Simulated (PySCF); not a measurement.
Method: ωB97X-D3(BJ)/def2-TZVP // B3LYP-D3(BJ)/def2-TZVP in PySCF 2.14.0. Gas-phase values, no solvent. One relaxed conformer stands for a flexible species; it need not be the lowest. Delta-SCF ions had no search for a lower state. Excitations are Tamm–Dancoff values on a coarser integration grid. The basis has no diffuse functions, so Rydberg states are missing or too high.

Reference species (SMILES): `C1C(C=CC1)=O` (neutral, multiplicity 1).

| Property | Result |
|---|---|
| vertical ionisation energy (Delta-SCF) | 9.33 eV |
| T1 excitation (TDA) | 3.67 eV |
| HOMO | -9.58 eV |
| HOMO–LUMO gap | 10.45 eV |

Changed species: `C1(CC=CC1)=O`.

Q: Give the shifts of the vertical ionisation energy (Delta-SCF), T1 excitation (TDA), HOMO and HOMO–LUMO gap.

A: the vertical ionisation energy (Delta-SCF) rises by 0.23 eV, to 9.56 eV; the T1 excitation (TDA) rises by 0.21 eV, to 3.88 eV; the HOMO falls by 0.07 eV, to -9.65 eV; the HOMO–LUMO gap increases by 0.93 eV, to 11.38 eV.
